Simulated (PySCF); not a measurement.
PySCF input (PW6B95/def2-TZVPD):

```python
from pyscf import gto, scf, dft

mol = gto.M(
    atom='''
    S    -0.81280242   -0.12519103    0.56065771
    S     0.89726807    0.12289137   -0.59284163
    H    -1.70325745   -0.52859580   -0.37989177
    H     1.63475489   -0.58119172    0.29133482
    H    -1.28294775    1.14658208    0.60349966
    ''',
    basis='def2-tzvpd',
    charge=1,
    spin=0,
    verbose=4,
)

mf = dft.RKS(mol, xc='pw6b95').density_fit(auxbasis='def2-universal-jkfit')
mf.grids.level = 3
mf.conv_tol = 1e-9
mf.max_cycle = 100
mf.max_memory = 1500
mf.kernel()
if not mf.converged:
    mf = mf.newton()
    mf.kernel(mf.make_rdm1())
mf.analyze()
```

Output:

```
PySCF version 2.14.0

[INPUT] verbose = 4
[INPUT] num. atoms = 5
[INPUT] num. electrons = 34
[INPUT] charge = 1
[INPUT] spin (= nelec alpha-beta = 2S) = 0
[INPUT] symmetry False subgroup None
[INPUT] Mole.unit = angstrom
[INPUT] Symbol           X                Y                Z      unit          X                Y                Z       unit  Magmom
[INPUT]  1 S     -0.812802420000  -0.125191030000   0.560657710000 AA   -1.535973967184  -0.236576759952   1.059489521526 Bohr   0.0
[INPUT]  2 S      0.897268070000   0.122891370000  -0.592841630000 AA    1.695590912617   0.232231032373  -1.120308315941 Bohr   0.0
[INPUT]  3 H     -1.703257450000  -0.528595800000  -0.379891770000 AA   -3.218690100125  -0.998901292595  -0.717891402276 Bohr   0.0
[INPUT]  4 H      1.634754890000  -0.581191720000   0.291334820000 AA    3.089239022893  -1.098293176665   0.550543020349 Bohr   0.0
[INPUT]  5 H     -1.282947750000   1.146582080000   0.603499660000 AA   -2.424419879627   2.166726110534   1.140449073668 Bohr   0.0

nuclear repulsion = 94.2156398663666
number of shells = 47
number of NR pGTOs = 177
number of NR cGTOs = 119
basis = def2-tzvpd
ecp = {}

******** <class 'pyscf.df.df_jk.DFRKS'> ********
method = DFRKS
initial guess = minao
damping factor = 0
level_shift factor = 0
DIIS = <class 'pyscf.scf.diis.CDIIS'>
diis_start_cycle = 1
diis_space = 8
diis_damp = 0
SCF conv_tol = 1e-09
SCF conv_tol_grad = None
SCF max_cycles = 100
direct_scf = False
XC library pyscf.dft.libxc version 7.1.2
    S. Lehtola, C. Steigemann, M. J. T. Oliveira, and M. A. L. Marques,  SoftwareX 7, 1–5 (2018)
XC functionals = pw6b95
    Y. Zhao and D. G. Truhlar,  J. Phys. Chem. A 109, 5656 (2005)
radial grids:
    Treutler-Ahlrichs [JCP 102, 346 (1995); DOI:10.1063/1.469408] (M4) radial grids

becke partition: Becke, JCP 88, 2547 (1988); DOI:10.1063/1.454033
pruning grids: <function nwchem_prune>
grids dens level: 3
symmetrized grids: False
atomic radii adjust function: <function treutler_atomic_radii_adjust>
small_rho_cutoff = 0
Set gradient conv threshold to 3.16228e-05
Initial guess from minao.
tot grids = 67184
******** <class 'pyscf.df.df.DF'> ********
auxbasis = def2-universal-jkfit
init E= -798.968394140013
  HOMO = -0.298144971226662  LUMO = -0.106943287810132  gap/eV = 5.20286
cycle= 1 E= -798.515521096081  delta_E= 0.453  |g|= 0.286  |ddm|= 1.56
  HOMO = -0.51716478227754  LUMO = -0.319310998203051  gap/eV = 5.38388
cycle= 2 E= -798.511398669019  delta_E= 0.00412  |g|= 0.339  |ddm|=  0.6
  HOMO = -0.529812902606249  LUMO = -0.299766924950923  gap/eV = 6.25987
cycle= 3 E= -798.544734473542  delta_E= -0.0333  |g|= 0.049  |ddm|= 0.341
  HOMO = -0.518687364562311  LUMO = -0.290803623999171  gap/eV = 6.20103
cycle= 4 E= -798.545251894185  delta_E= -0.000517  |g|= 0.0122  |ddm|= 0.0563
  HOMO = -0.520694880562207  LUMO = -0.291041239703656  gap/eV = 6.24919
cycle= 5 E= -798.545282031014  delta_E= -3.01e-05  |g|= 0.00374  |ddm|= 0.0121
  HOMO = -0.520077833164603  LUMO = -0.290692092376688  gap/eV = 6.24190
cycle= 6 E= -798.545286108833  delta_E= -4.08e-06  |g|= 0.000866  |ddm|= 0.00361
  HOMO = -0.520146249157431  LUMO = -0.290746805935882  gap/eV = 6.24228
cycle= 7 E= -798.545286314311  delta_E= -2.05e-07  |g|= 6.56e-05  |ddm|= 0.000676
  HOMO = -0.52016427220665  LUMO = -0.290754155718343  gap/eV = 6.24257
cycle= 8 E= -798.545286315813  delta_E= -1.5e-09  |g|= 2.63e-05  |ddm|= 9.72e-05
  HOMO = -0.520162103931906  LUMO = -0.290753611031093  gap/eV = 6.24252
cycle= 9 E= -798.54528631603  delta_E= -2.16e-10  |g|= 7.34e-06  |ddm|= 2.57e-05
  HOMO = -0.520161755946727  LUMO = -0.290753559521701  gap/eV = 6.24251
Extra cycle  E= -798.545286316031  delta_E= -1.59e-12  |g|= 7.29e-06  |ddm|= 1.02e-05
converged SCF energy = -798.545286316031
**** SCF Summaries ****
Total Energy =                        -798.545286316031138
Nuclear Repulsion Energy =              94.215639866366558
One-electron Energy =                -1280.085684231523146
Two-electron Energy =                  387.324758049125421
Two-electron Coulomb Energy =          440.204242374695411
DFT Exchange-Correlation Energy =      -52.879484325569990
HOMO-LUMO gap [eV] =                     6.242514989073387
**** MO energy ****
MO #1   energy= -89.583891546495   occ= 2
MO #2   energy= -89.5077945946636  occ= 2
MO #3   energy= -8.38315694897487  occ= 2
MO #4   energy= -8.30908432876311  occ= 2
MO #5   energy= -6.31735787690923  occ= 2
MO #6   energy= -6.31667493857676  occ= 2
MO #7   energy= -6.31278628870813  occ= 2
MO #8   energy= -6.24706761986443  occ= 2
MO #9   energy= -6.24111532968214  occ= 2
MO #10  energy= -6.235322840632    occ= 2
MO #11  energy= -1.1141937375879   occ= 2
MO #12  energy= -0.965261536037044 occ= 2
MO #13  energy= -0.75193174381835  occ= 2
MO #14  energy= -0.704143442768621 occ= 2
MO #15  energy= -0.687465563508276 occ= 2
MO #16  energy= -0.592867046226132 occ= 2
MO #17  energy= -0.520161755946727 occ= 2
MO #18  energy= -0.290753559521701 occ= 0
MO #19  energy= -0.238051741278794 occ= 0
MO #20  energy= -0.221078502850551 occ= 0
MO #21  energy= -0.193795049639128 occ= 0
MO #22  energy= -0.126882197159329 occ= 0
MO #23  energy= -0.116270113669994 occ= 0
MO #24  energy= -0.109361991861165 occ= 0
MO #25  energy= -0.0960993342631906 occ= 0
MO #26  energy= -0.0928979343259588 occ= 0
MO #27  energy= -0.0846348040589127 occ= 0
MO #28  energy= -0.0685187349085107 occ= 0
MO #29  energy= -0.0620905005624153 occ= 0
MO #30  energy= -0.0599675502682075 occ= 0
MO #31  energy= -0.0355366886473786 occ= 0
MO #32  energy= -0.0285655671707509 occ= 0
MO #33  energy= 0.00907488493155384 occ= 0
MO #34  energy= 0.0358120316989402 occ= 0
MO #35  energy= 0.0391074990059844 occ= 0
MO #36  energy= 0.0515897482530361 occ= 0
MO #37  energy= 0.0561080249896338 occ= 0
MO #38  energy= 0.0636038942174833 occ= 0
MO #39  energy= 0.0767845844415702 occ= 0
MO #40  energy= 0.0794350610339937 occ= 0
MO #41  energy= 0.0869597761523592 occ= 0
MO #42  energy= 0.0973398619782039 occ= 0
MO #43  energy= 0.104179361734357  occ= 0
MO #44  energy= 0.125220513250833  occ= 0
MO #45  energy= 0.128537454962513  occ= 0
MO #46  energy= 0.14994714319832   occ= 0
MO #47  energy= 0.152575832512802  occ= 0
MO #48  energy= 0.172688848908031  occ= 0
MO #49  energy= 0.19706538182026   occ= 0
MO #50  energy= 0.210082210995277  occ= 0
MO #51  energy= 0.220299622251656  occ= 0
MO #52  energy= 0.25793629851478   occ= 0
MO #53  energy= 0.25921659768742   occ= 0
MO #54  energy= 0.267681562396042  occ= 0
MO #55  energy= 0.276960907966938  occ= 0
MO #56  energy= 0.30939679694179   occ= 0
MO #57  energy= 0.352275183767351  occ= 0
MO #58  energy= 0.355849451682889  occ= 0
MO #59  energy= 0.379515434282356  occ= 0
MO #60  energy= 0.382550806467401  occ= 0
MO #61  energy= 0.411780377879587  occ= 0
MO #62  energy= 0.443503799970806  occ= 0
MO #63  energy= 0.46743173092188   occ= 0
MO #64  energy= 0.475860657467533  occ= 0
MO #65  energy= 0.508889455596682  occ= 0
MO #66  energy= 0.521387215576784  occ= 0
MO #67  energy= 0.588900427866328  occ= 0
MO #68  energy= 0.729025524012251  occ= 0
MO #69  energy= 0.910061610087958  occ= 0
MO #70  energy= 1.09836532538008   occ= 0
MO #71  energy= 1.11651786620599   occ= 0
MO #72  energy= 1.132159867012     occ= 0
MO #73  energy= 1.17781211965757   occ= 0
MO #74  energy= 1.21161386817049   occ= 0
MO #75  energy= 1.22078711196583   occ= 0
MO #76  energy= 1.22906373536217   occ= 0
MO #77  energy= 1.25462712652173   occ= 0
MO #78  energy= 1.31025020716483   occ= 0
MO #79  energy= 1.31878727984042   occ= 0
MO #80  energy= 1.33549644062332   occ= 0
MO #81  energy= 1.36856063052724   occ= 0
MO #82  energy= 1.38020409036146   occ= 0
MO #83  energy= 1.381633244702     occ= 0
MO #84  energy= 1.39337088689654   occ= 0
MO #85  energy= 1.4364226437404    occ= 0
MO #86  energy= 1.4390800396076    occ= 0
MO #87  energy= 1.45770083261292   occ= 0
MO #88  energy= 1.51717382872653   occ= 0
MO #89  energy= 1.57618373836141   occ= 0
MO #90  energy= 1.58414612016783   occ= 0
MO #91  energy= 1.67179064148835   occ= 0
MO #92  energy= 1.68733454483754   occ= 0
MO #93  energy= 1.74025664740893   occ= 0
MO #94  energy= 1.75944112835203   occ= 0
MO #95  energy= 1.8059068915764    occ= 0
MO #96  energy= 1.84480440157321   occ= 0
MO #97  energy= 1.85846086373789   occ= 0
MO #98  energy= 1.93391086876427   occ= 0
MO #99  energy= 1.9557416612729    occ= 0
MO #100 energy= 1.98978771062912   occ= 0
MO #101 energy= 2.0030935135753    occ= 0
MO #102 energy= 2.07329216315761   occ= 0
MO #103 energy= 2.13633252441001   occ= 0
MO #104 energy= 2.25262175320491   occ= 0
MO #105 energy= 2.45193642595024   occ= 0
MO #106 energy= 2.51116000791129   occ= 0
MO #107 energy= 2.55033080806477   occ= 0
MO #108 energy= 2.6818114494541    occ= 0
MO #109 energy= 2.7658915606537    occ= 0
MO #110 energy= 2.84091812372438   occ= 0
MO #111 energy= 2.97396020505793   occ= 0
MO #112 energy= 8.68706273907924   occ= 0
MO #113 energy= 8.7249517048226    occ= 0
MO #114 energy= 8.80231761304504   occ= 0
MO #115 energy= 8.80376879276045   occ= 0
MO #116 energy= 8.87361259302082   occ= 0
MO #117 energy= 9.08464997275427   occ= 0
MO #118 energy= 18.9457698658848   occ= 0
MO #119 energy= 19.1276457487249   occ= 0
 ** Mulliken pop on meta-lowdin orthogonal AOs  **
 ** Mulliken pop  **
pop of  0 S 1s            1.99999
pop of  0 S 2s            1.99976
pop of  0 S 3s            1.63816
pop of  0 S 4s            0.00298
pop of  0 S 5s            0.00061
pop of  0 S 6s            0.00012
pop of  0 S 2px           1.99990
pop of  0 S 2py           1.99992
pop of  0 S 2pz           1.99992
pop of  0 S 3px           1.10226
pop of  0 S 3py           1.25739
pop of  0 S 3pz           1.44903
pop of  0 S 4px           0.01175
pop of  0 S 4py           0.01421
pop of  0 S 4pz           0.00824
pop of  0 S 5px           0.00051
pop of  0 S 5py           0.00091
pop of  0 S 5pz           0.00054
pop of  0 S 6px           0.00055
pop of  0 S 6py           0.00008
pop of  0 S 6pz           0.00018
pop of  0 S 7px           0.00030
pop of  0 S 7py           0.00006
pop of  0 S 7pz           0.00010
pop of  0 S 3dxy          0.01620
pop of  0 S 3dyz          0.00583
pop of  0 S 3dz^2         0.00987
pop of  0 S 3dxz          0.02002
pop of  0 S 3dx2-y2       0.01045
pop of  0 S 4dxy          0.00107
pop of  0 S 4dyz          0.00062
pop of  0 S 4dz^2         0.00059
pop of  0 S 4dxz          0.00073
pop of  0 S 4dx2-y2       0.00073
pop of  0 S 5dxy          0.00030
pop of  0 S 5dyz          0.00028
pop of  0 S 5dz^2         0.00061
pop of  0 S 5dxz          0.00017
pop of  0 S 5dx2-y2       0.00026
pop of  0 S 4f-3          0.00031
pop of  0 S 4f-2          0.00043
pop of  0 S 4f-1          0.00043
pop of  0 S 4f+0          0.00021
pop of  0 S 4f+1          0.00019
pop of  0 S 4f+2          0.00083
pop of  0 S 4f+3          0.00053
pop of  1 S 1s            1.99999
pop of  1 S 2s            1.99977
pop of  1 S 3s            1.77822
pop of  1 S 4s            0.00357
pop of  1 S 5s            0.00034
pop of  1 S 6s            0.00009
pop of  1 S 2px           1.99986
pop of  1 S 2py           1.99994
pop of  1 S 2pz           1.99991
pop of  1 S 3px           0.91637
pop of  1 S 3py           1.73452
pop of  1 S 3pz           1.41915
pop of  1 S 4px           0.01039
pop of  1 S 4py           0.00562
pop of  1 S 4pz           0.00623
pop of  1 S 5px           0.00068
pop of  1 S 5py           0.00045
pop of  1 S 5pz           0.00033
pop of  1 S 6px           0.00067
pop of  1 S 6py           0.00020
pop of  1 S 6pz           0.00029
pop of  1 S 7px           0.00035
pop of  1 S 7py           0.00004
pop of  1 S 7pz           0.00013
pop of  1 S 3dxy          0.00512
pop of  1 S 3dyz          0.01193
pop of  1 S 3dz^2         0.00821
pop of  1 S 3dxz          0.01248
pop of  1 S 3dx2-y2       0.00544
pop of  1 S 4dxy          0.00135
pop of  1 S 4dyz          0.00071
pop of  1 S 4dz^2         0.00128
pop of  1 S 4dxz          0.00090
pop of  1 S 4dx2-y2       0.00032
pop of  1 S 5dxy          0.00072
pop of  1 S 5dyz          0.00038
pop of  1 S 5dz^2         0.00048
pop of  1 S 5dxz          0.00029
pop of  1 S 5dx2-y2       0.00011
pop of  1 S 4f-3          0.00051
pop of  1 S 4f-2          0.00045
pop of  1 S 4f-1          0.00036
pop of  1 S 4f+0          0.00041
pop of  1 S 4f+1          0.00018
pop of  1 S 4f+2          0.00075
pop of  1 S 4f+3          0.00043
pop of  2 H 1s            0.80888
pop of  2 H 2s            0.01118
pop of  2 H 3s            0.00258
pop of  2 H 2px           0.00311
pop of  2 H 2py           0.00150
pop of  2 H 2pz           0.00296
pop of  2 H 3px           0.00135
pop of  2 H 3py           0.00140
pop of  2 H 3pz           0.00155
pop of  3 H 1s            0.81998
pop of  3 H 2s            0.01153
pop of  3 H 3s            0.00189
pop of  3 H 2px           0.00324
pop of  3 H 2py           0.00195
pop of  3 H 2pz           0.00140
pop of  3 H 3px           0.00077
pop of  3 H 3py           0.00072
pop of  3 H 3pz           0.00146
pop of  4 H 1s            0.80888
pop of  4 H 2s            0.01118
pop of  4 H 3s            0.00258
pop of  4 H 2px           0.00117
pop of  4 H 2py           0.00562
pop of  4 H 2pz           0.00078
pop of  4 H 3px           0.00197
pop of  4 H 3py           0.00087
pop of  4 H 3pz           0.00146
 ** Mulliken atomic charges  **
charge of    0S =      0.44187
charge of    1S =      0.07008
charge of    2H =      0.16549
charge of    3H =      0.15706
charge of    4H =      0.16549

WARN: System has nonzero charge 1; the dipole moment is origin-dependent.
Location of origin: [0. 0. 0.]

Dipole moment(X, Y, Z, Debye): -1.97379,  0.02282,  0.80473
```

It need not be the lowest isomer of its formula.
